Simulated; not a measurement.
Values are calculated unless marked as measured or tabulated.
Dispersion coefficients C6 (hartree bohr^6) between ground-configuration atoms and ions, from the Casimir-Polder integral (3/pi) of alpha_A(iw) alpha_B(iw). Level of theory: scalar-relativistic Kohn-Sham, LDA (Slater exchange, VWN5 correlation), spin-polarised, spherical densities, finite nucleus; Fermi nuclear charge, rms radius of each element as measured or else 0.836 A^(1/3) + 0.57 fm (a radial shooting solver on a logarithmic mesh with Libxc functionals). Response by self-consistent Sternheimer equations with the Hartree and adiabatic LDA kernel, the relativistic mass of each level held fixed and spin-orbit coupling left out. For heavy and open-shell atoms this level of theory can miss by tens of per cent.

| C6 | Cd | In+ | Sn2+ | Sb3+ | Te4+ | I5+ | Xe6+ | Cs7+ | Ba8+ |
|---|---|---|---|---|---|---|---|---|---|
| Cd | 395.5 |  |  |  |  |  |  |  |  |
| In+ | 244.2 | 155.4 |  |  |  |  |  |  |  |
| Sn2+ | 171.7 | 111.3 | 80.62 |  |  |  |  |  |  |
| Sb3+ | 128.9 | 84.62 | 61.86 | 47.79 |  |  |  |  |  |
| Te4+ | 100.7 | 66.85 | 49.22 | 38.22 | 30.70 |  |  |  |  |
| I5+ | 81.02 | 54.24 | 40.17 | 31.33 | 25.26 | 20.85 |  |  |  |
| Xe6+ | 66.56 | 44.88 | 33.41 | 26.16 | 21.16 | 17.51 | 14.74 |  |  |
| Cs7+ | 55.58 | 37.72 | 28.20 | 22.16 | 17.97 | 14.91 | 12.57 | 10.75 |  |
| Ba8+ | 47.03 | 32.10 | 24.10 | 18.99 | 15.44 | 12.84 | 10.85 | 9.289 | 8.039 |

Static polarisabilities (bohr^3): Cd ([Kr] 4d10 5s2) 44.66, In+ ([Kr] 4d10 5s2) 22.76, Sn2+ ([Kr] 4d10 5s2) 14.37, Sb3+ ([Kr] 4d10 5s2) 10.01, Te4+ ([Kr] 4d10 5s2) 7.400, I5+ ([Kr] 4d10 5s2) 5.690, Xe6+ ([Kr] 4d10 5s2) 4.502, Cs7+ ([Kr] 4d10 5s2) 3.640, Ba8+ ([Kr] 4d10 5s2) 2.995. The combination rule 2 Ca Cb / ((alpha_b/alpha_a) Ca + (alpha_a/alpha_b) Cb) gives 31.21 for I5+-Sb3+, against 31.33 from the integral.

Run times: 9 timed runs behind this took 2.2 to 2.4 s of wall time each (median 2.3 s), on one thread (processor not recorded).
